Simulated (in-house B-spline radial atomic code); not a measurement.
Ionisation energies along the 69-electron series, configuration [Xe] 4f14 5d1, as differences of self-consistent energies. NIST's values go from ground level to ground level; the uncertainty of those that are theory runs from under 0.1 % in few-electron ions to several per cent in heavy many-electron ones. Computed with a radial B-spline atomic code at the basis-set limit: non-relativistic Hartree-Fock, average of the configuration, point nuclei.

For ions that NIST doesn't list, the configuration is carried over from the isoelectronic series.

This level leaves out relativity, spin-orbit splitting included, which matters for heavy ions.

```json
{"ion": "Am26+", "configuration after": "[Xe] 4f14", "ionisation energy (eV)": "705.0", "IE/(q+1)² (eV)": "0.96702", "-ε less Coulomb ΔSCF (eV)": "0.54499", "tabulated value (eV)": "711", "tabulated kind": "tabulated theory", "computed minus tabulated (eV)": "-6.0"}
{"ion": "Cm27+", "configuration after": "[Xe] 4f14", "ionisation energy (eV)": "748.4", "IE/(q+1)² (eV)": "0.95456", "-ε less Coulomb ΔSCF (eV)": "0.54906", "tabulated value (eV)": "755", "tabulated kind": "tabulated theory", "computed minus tabulated (eV)": "-6.6"}
{"ion": "Bk28+", "configuration after": "[Xe] 4f14", "ionisation energy (eV)": "792.9", "IE/(q+1)² (eV)": "0.94283", "-ε less Coulomb ΔSCF (eV)": "0.55304", "tabulated value (eV)": "800", "tabulated kind": "tabulated theory", "computed minus tabulated (eV)": "-7.1"}
{"ion": "Cf29+", "configuration after": "[Xe] 4f14", "ionisation energy (eV)": "838.6", "IE/(q+1)² (eV)": "0.93178", "-ε less Coulomb ΔSCF (eV)": "0.55692", "tabulated value (eV)": "847", "tabulated kind": "tabulated theory", "computed minus tabulated (eV)": "-8.4"}
{"ion": "Es30+", "configuration after": "[Xe] 4f14", "ionisation energy (eV)": "885.4", "IE/(q+1)² (eV)": "0.92134", "-ε less Coulomb ΔSCF (eV)": "0.56071", "tabulated value (eV)": "895", "tabulated kind": "tabulated theory", "computed minus tabulated (eV)": "-9.6"}
{"ion": "Fm31+", "configuration after": "[Xe] 4f14", "ionisation energy (eV)": "933.3", "IE/(q+1)² (eV)": "0.91147", "-ε less Coulomb ΔSCF (eV)": "0.56442", "tabulated value (eV)": "944", "tabulated kind": "tabulated theory", "computed minus tabulated (eV)": "-10.7"}
{"ion": "Md32+", "configuration after": "[Xe] 4f14", "ionisation energy (eV)": "982.4", "IE/(q+1)² (eV)": "0.90211", "-ε less Coulomb ΔSCF (eV)": "0.56804", "tabulated value (eV)": "994", "tabulated kind": "tabulated theory", "computed minus tabulated (eV)": "-11.6"}
{"ion": "No33+", "configuration after": "[Xe] 4f14", "ionisation energy (eV)": "1032.6", "IE/(q+1)² (eV)": "0.89323", "-ε less Coulomb ΔSCF (eV)": "0.57158", "tabulated value (eV)": "1045", "tabulated kind": "tabulated theory", "computed minus tabulated (eV)": "-12.4"}
{"ion": "Lr34+", "configuration after": "[Xe] 4f14", "ionisation energy (eV)": "1083.9", "IE/(q+1)² (eV)": "0.8848", "-ε less Coulomb ΔSCF (eV)": "0.57504", "tabulated value (eV)": "1098", "tabulated kind": "tabulated theory", "computed minus tabulated (eV)": "-14.1"}
{"ion": "Rf35+", "configuration after": "[Xe] 4f14", "ionisation energy (eV)": "1136.3", "IE/(q+1)² (eV)": "0.87677", "-ε less Coulomb ΔSCF (eV)": "0.57843", "tabulated value (eV)": "1151", "tabulated kind": "tabulated theory", "computed minus tabulated (eV)": "-14.7"}
{"ion": "Db36+", "configuration after": "[Xe] 4f14", "ionisation energy (eV)": "1189.8", "IE/(q+1)² (eV)": "0.86912", "-ε less Coulomb ΔSCF (eV)": "0.58175", "tabulated value (eV)": "1207", "tabulated kind": "tabulated theory", "computed minus tabulated (eV)": "-17.2"}
{"ion": "Sg37+", "configuration after": "[Xe] 4f14", "ionisation energy (eV)": "1244.5", "IE/(q+1)² (eV)": "0.86183", "-ε less Coulomb ΔSCF (eV)": "0.585", "tabulated value (eV)": "1263", "tabulated kind": "tabulated theory", "computed minus tabulated (eV)": "-18.5"}
{"ion": "Bh38+", "configuration after": "[Xe] 4f14", "ionisation energy (eV)": "1300.2", "IE/(q+1)² (eV)": "0.85486", "-ε less Coulomb ΔSCF (eV)": "0.58817", "tabulated value (eV)": "1320", "tabulated kind": "tabulated theory", "computed minus tabulated (eV)": "-19.8"}
{"ion": "Hs39+", "configuration after": "[Xe] 4f14", "ionisation energy (eV)": "1357.1", "IE/(q+1)² (eV)": "0.8482", "-ε less Coulomb ΔSCF (eV)": "0.59129", "tabulated value (eV)": "1379", "tabulated kind": "tabulated theory", "computed minus tabulated (eV)": "-21.9"}
{"ion": "Mt40+", "configuration after": "[Xe] 4f14", "ionisation energy (eV)": "1415.1", "IE/(q+1)² (eV)": "0.84183", "-ε less Coulomb ΔSCF (eV)": "0.59434", "tabulated value (eV)": "1439", "tabulated kind": "tabulated theory", "computed minus tabulated (eV)": "-23.9"}
{"ion": "Ds41+", "configuration after": "[Xe] 4f14", "ionisation energy (eV)": "1474.2", "IE/(q+1)² (eV)": "0.83572", "-ε less Coulomb ΔSCF (eV)": "0.59732", "tabulated value (eV)": "1500", "tabulated kind": "tabulated theory", "computed minus tabulated (eV)": "-25.8"}
{"ion": "Rg42+", "configuration after": "[Xe] 4f14", "ionisation energy (eV)": "1534.4", "IE/(q+1)² (eV)": "0.82987", "-ε less Coulomb ΔSCF (eV)": "0.60025", "tabulated value (eV)": "-", "tabulated kind": "-", "computed minus tabulated (eV)": "-"}
{"ion": "Cn43+", "configuration after": "[Xe] 4f14", "ionisation energy (eV)": "1595.7", "IE/(q+1)² (eV)": "0.82425", "-ε less Coulomb ΔSCF (eV)": "0.60312", "tabulated value (eV)": "-", "tabulated kind": "-", "computed minus tabulated (eV)": "-"}
{"ion": "Fl45+", "configuration after": "[Xe] 4f14", "ionisation energy (eV)": "1721.7", "IE/(q+1)² (eV)": "0.81366", "-ε less Coulomb ΔSCF (eV)": "0.60869", "tabulated value (eV)": "-", "tabulated kind": "-", "computed minus tabulated (eV)": "-"}
{"ion": "Mc46+", "configuration after": "[Xe] 4f14", "ionisation energy (eV)": "1786.3", "IE/(q+1)² (eV)": "0.80867", "-ε less Coulomb ΔSCF (eV)": "0.6114", "tabulated value (eV)": "-", "tabulated kind": "-", "computed minus tabulated (eV)": "-"}
{"ion": "Lv47+", "configuration after": "[Xe] 4f14", "ionisation energy (eV)": "1852.1", "IE/(q+1)² (eV)": "0.80386", "-ε less Coulomb ΔSCF (eV)": "0.61405", "tabulated value (eV)": "-", "tabulated kind": "-", "computed minus tabulated (eV)": "-"}
{"ion": "Ts48+", "configuration after": "[Xe] 4f14", "ionisation energy (eV)": "1918.9", "IE/(q+1)² (eV)": "0.79923", "-ε less Coulomb ΔSCF (eV)": "0.61665", "tabulated value (eV)": "-", "tabulated kind": "-", "computed minus tabulated (eV)": "-"}
{"ion": "Og49+", "configuration after": "[Xe] 4f14", "ionisation energy (eV)": "1986.9", "IE/(q+1)² (eV)": "0.79476", "-ε less Coulomb ΔSCF (eV)": "0.61921", "tabulated value (eV)": "-", "tabulated kind": "-", "computed minus tabulated (eV)": "-"}
```

Cost: 46 timed runs behind this needed 0.06 to 0.21 s of wall time each (median 0.1 s), on one thread (processor not recorded).
